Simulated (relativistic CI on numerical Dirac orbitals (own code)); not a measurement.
Energy levels of Lv CXV

Method of calculation: Dirac-Coulomb-Breit CI, KLI orbitals optimised for each configuration, QED by a radiative potential, unscaled Slater integrals (own radial code, finite nucleus).

Configuration list: 1s², 1s2s, 1s2p, 1s3s, 1s3p, 1s3d, 1s4s, 1s4p, 1s4d, 1s4f, 1s5s, 1s5p, 1s5d, 1s5f, 1s5g, 1s6s, 1s6p, 1s6d, 2s². Levels of other configurations are missing.

```csv
No.,Configuration,Term,J,E (eV),%,Next component (%),Landé g,jj configuration (%)
1,1s²,¹S,0,0,100,,,closed (100)
2,1s2p,³P°,1,169758,67,33 ¹P°,0.948,1s 2p1/2 (100)
3,1s2s,³S,1,169887,100,,1.618,1s 2s (100)
4,1s2p,³P°,0,170107,100,,,1s 2p1/2 (100)
5,1s2s,¹S,0,170441,100,,,1s 2s (100)
6,1s2p,³P°,2,184723,100,,1.275,1s 2p3/2 (100)
7,1s2p,¹P°,1,184801,67,33 ³P°,1.197,1s 2p3/2 (100)
8,1s3p,³P°,1,206139,67,33 ¹P°,0.996,1s 3p1/2 (100)
9,1s3s,³S,1,206190,100,,1.665,1s 3s (100)
10,1s3p,³P°,0,206222,100,,,1s 3p1/2 (100)
11,1s3s,¹S,0,206332,100,,,1s 3s (100)
12,1s3d,³D,2,210593,60,40 ¹D,0.914,1s 3d3/2 (100)
13,1s3p,³P°,2,210594,100,,1.316,1s 3p3/2 (100)
14,1s3d,³D,1,210609,100,,0.596,1s 3d3/2 (100)
15,1s3p,¹P°,1,210620,67,33 ³P°,1.263,1s 3p3/2 (100)
16,1s3d,³D,3,211488,100,,1.198,1s 3d5/2 (100)
17,1s3d,¹D,2,211497,60,40 ³D,1.121,1s 3d5/2 (100)
18,1s4p,³P°,1,218128,67,33 ¹P°,1.012,1s 4p1/2 (100)
19,1s4s,³S,1,218150,100,,1.680,1s 4s (100)
20,1s4p,³P°,0,218160,100,,,1s 4p1/2 (100)
21,1s4s,¹S,0,218205,100,,,1s 4s (100)
22,1s4p,³P°,2,219958,100,,1.330,1s 4p3/2 (100)
23,1s4d,³D,2,219959,60,40 ¹D,0.929,1s 4d3/2 (100)
24,1s4d,³D,1,219966,100,,0.620,1s 4d3/2 (100)
25,1s4p,¹P°,1,219970,67,33 ³P°,1.288,1s 4p3/2 (100)
26,1s4f,³F°,3,220341,57,43 ¹F°,0.927,1s 4f5/2 (100)
27,1s4d,³D,3,220342,100,,1.213,1s 4d5/2 (100)
28,1s4f,³F°,2,220344,100,,0.740,1s 4f5/2 (100)
29,1s4d,¹D,2,220346,60,40 ³D,1.141,1s 4d5/2 (100)
30,1s4f,³F°,4,220517,100,,1.155,1s 4f7/2 (100)
```

Energies count from the lowest computed level; ° marks odd parity. Filled j subshells are mostly left out of the jj labels.

The mean weight of the leading LS term, summed over parents, in these 30 levels is 87 %, and that of the leading jj configuration (from the same eigenvectors) 100 %, so jj coupling describes them better and the LS labels are nominal.

At this charge energies of transitions that change n are usually good to better than 1 %, and those within a shell (Δn = 0) to a few per cent.

LS names give the leading component of a level, which can be under half, so a name can repeat, a term be missing and a line seem to break the LS rules.

A run of the calculation behind this took 2 s of wall time on one thread (processor not recorded).
